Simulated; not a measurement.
Input (CAM-B3LYP/def2-TZVPD):

Input:
```yaml
crystal:
  periodic: [false, false, false]
  atoms:
    - {symbol: C, position_ang: [-0.84972708, -0.84703727, 0.07635384]}
    - {symbol: C, position_ang: [-1.00145512, 0.61530386, -0.25263998]}
    - {symbol: C, position_ang: [0.22649702, 0.12658270, 0.45818837]}
    - {symbol: N, position_ang: [1.44803905, 0.08197280, -0.30345838]}
    - {symbol: H, position_ang: [-0.62496805, -1.51695526, -0.74192684]}
    - {symbol: H, position_ang: [-1.46523650, -1.26651742, 0.86044423]}
    - {symbol: H, position_ang: [-1.72098136, 1.19832851, 0.30590941]}
    - {symbol: H, position_ang: [-0.87624038, 0.90478477, -1.28676381]}
    - {symbol: H, position_ang: [0.29173597, 0.37157266, 1.51705422]}
    - {symbol: H, position_ang: [1.92128146, 0.97790048, -0.28980903]}
    - {symbol: H, position_ang: [2.08624664, -0.61201908, 0.06788706]}
basis:
  gaussian:
    orbitals: def2-TZVPD
hamiltonian:
  xc: {name: CAM-B3LYP}
magnetization: {spin_polarized: true, initial_magnetization: 2}
```

End of the output:

```
integrals: 0.12 GiB planned
1058 factors; their error is unknown
integrals: 0.16 GiB planned
505 factors; integrals over basis functions are off by at most 4.2e-6 eV
mean field: 1.75 GiB planned
mean field evaluation 1: about -4694.9747 eV, gradient 4.5e1 eV
mean field evaluation 2: about -4683.4488 eV, gradient 6.5e1 eV
mean field evaluation 4: about -4707.1276 eV, gradient 6.2e0 eV
mean field evaluation 8: about -4707.4694 eV, gradient 3.6e-1 eV
mean field evaluation 16: about -4707.4314 eV, gradient 3.5e-3 eV
mean field evaluation 32: about -4706.1529 eV, gradient 2.9e0 eV
mean field -4707.43134899 eV, -172.9949112637 hartree, gradient 1.9e-5 eV, S^2 2.004629; 4 other end points of the search recorded, 0 dependent functions left out
reference -4707.43148168 eV, -172.9949161401 hartree; 17, 15 occupied and 194, 196 virtual orbitals, 1058 factors
Total energy: -4707.43148168 eV, -172.9949161401 hartree
```

This state (charge 0, triplet) is run at the relaxed geometry of the species with charge 0 and multiplicity 1, and is a spin state other than that species' own.
